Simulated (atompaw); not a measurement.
Building the PAW (atompaw) potential for Sm (Z = 62) (PBEsol, scalar-relativistic).

- Element: Sm (Z = 62)
- Generator: atompaw 4.2.0.5
- Type: PAW
- Functional: PBEsol
- Relativity: scalar-relativistic
- Frozen core: [Kr]
- Valence charge: 26
- Reference configuration: 4d10 4f6 5s2 5p6 5d0 6s2 6p0
- Partial waves: 5s (bound): rc 1.90 bohr; 6s (bound): rc 3.00 bohr; 5p (bound): rc 2.90 bohr; 6p (bound, empty): rc 3.00 bohr; 4d (bound): rc 1.00 bohr; 5d (bound, empty): rc 1.10 bohr; 4f (bound): rc 1.35 bohr; 4f channel at 0.28 Ry: rc 1.35 bohr
- Local potential: vpsmatchnc scheme with l = 4 at 1 Ry, radius 2.20 bohr
- Core correction: smooth core density matched at 1.55 bohr
- Augmentation charge: besselshape compensation charge, radius 2.95 bohr; PAW radius 3.00 bohr; waves and projectors: custom polynom2 7 10 vanderbiltortho

(1) Does the potential have ghost states?

(2) Is the overlap operator S = 1 + Σ q|β⟩⟨β| positive definite (Bessel basis up to 400 Ry)?

## Answers

(1) Ghost state, extra bound levels that the all-electron valence spectrum of the same l lacks: s at -5.2 eV (other channels not judged). A true bound ghost makes a file unfit for plane-wave use. The logarithmic derivative shows an extra or strongly shifted pseudo pole above the reference energy (p near 1.39 Ry).

(2) Yes: its lowest eigenvalue is 0.33 (s channel).

The atompaw run behind this took 11 s on one thread (processor not recorded).
